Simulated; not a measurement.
The numbers below are computed, except where a source is named.
Isoelectronic series with 64 electrons, all held in the configuration [Kr] 4d10 4f14 5s2 5p2, which need not be the ground one along the series. Level of theory: Dirac Kohn-Sham, PBE, spin-unpolarised, spherical densities, point nucleus; open shells fill j = l - 1/2 first (a radial shooting solver on a logarithmic mesh with Libxc functionals). Total energies (hartree) and mean radii <r> (bohr):

ion,E (hartree),5p1/2,5s1/2,4f7/2
Fr23+,-24122.1992,0.7154,0.6950,0.3865
Ra24+,-24821.7557,0.6976,0.6786,0.3774
Ac25+,-25534.3711,0.6806,0.6630,0.3688
Th26+,-26260.2575,0.6643,0.6480,0.3607
Pa27+,-26999.6383,0.6488,0.6336,0.3529
U28+,-27752.7492,0.6339,0.6198,0.3455
Np29+,-28519.8382,0.6196,0.6064,0.3384
Pu30+,-29301.1677,0.6058,0.5936,0.3317
Am31+,-30097.0146,0.5926,0.5812,0.3252
Cm32+,-30907.6720,0.5799,0.5693,0.3190
Bk33+,-31733.4507,0.5676,0.5578,0.3131
Cf34+,-32574.6799,0.5558,0.5466,0.3074
Es35+,-33431.7097,0.5444,0.5358,0.3019
Fm36+,-34304.9124,0.5333,0.5254,0.2966
Md37+,-35194.6846,0.5226,0.5153,0.2915
No38+,-36101.4498,0.5123,0.5055,0.2866
Lr39+,-37025.6608,0.5023,0.4959,0.2819
Rf40+,-37967.8025,0.4926,0.4866,0.2773

Time and hardware: 18 timed runs behind this took 0.2 to 6 s of wall time each (median 0.21 s), on one thread of Arm Neoverse N1. The hosts were shared with other jobs, which can slow a run.
